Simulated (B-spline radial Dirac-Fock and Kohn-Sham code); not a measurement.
The computed values come from a radial finite-basis atomic code: Dirac-Fock (average of configuration) total-energy differences with a finite nucleus, the Breit interaction including its frequency dependence, and self-energy and vacuum-polarisation corrections. No correlation.

Q: An atom or ion in its tabulated ground configuration has these computed binding energies (the last is its least bound level). Which is it?

```csv
level,binding energy (eV)
K,95395.6
L1,21116.3
L2,20475.8
L3,18147.7
M2,7885.8
M3,7288.5
"M4,5",6894.0
```

A: Bi⁶³⁺: Z = 83 with 20 electrons, [Ar] 3d2. The hydrogen-like estimate √(E/Ry) = 83.7 for the K level lies 0.7 above Z (screening lowers it, relativity raises it); the outermost level, at 6894.0 eV, points to the charge.

Q: An atom or ion in its tabulated ground configuration has these computed binding energies (the last is its least bound level). Which is it?

```csv
level,binding energy (eV)
2s,33708.4
2p3/2,24807.2
3s,9614.5
3p3/2,7243.9
4p1/2,3082.3
5p1/2,1305.2
5d,970.4
```

A: Sg³⁰⁺: Z = 106 with 76 electrons, [Xe] 4f14 5d8.

Q: Identify the element and charge state from the binding energies below (tabulated ground configuration; the least bound level is included).

| level | binding energy (eV) |
| --- | --- |
| 1s | 124941.8 |
| 2s | 26260.2 |
| 2p1/2 | 25419.4 |
| 2p3/2 | 21202.4 |
| 3p1/2 | 8592.4 |
| 4s | 4199.0 |
| 4d | 3406.6 |

A: Pu⁵⁶⁺: Z = 94 with 38 electrons, [Kr] 4d2. The hydrogen-like estimate √(E/Ry) = 95.8 for the K level lies 1.8 above Z (screening lowers it, relativity raises it); the outermost level, at 3406.6 eV, points to the charge.
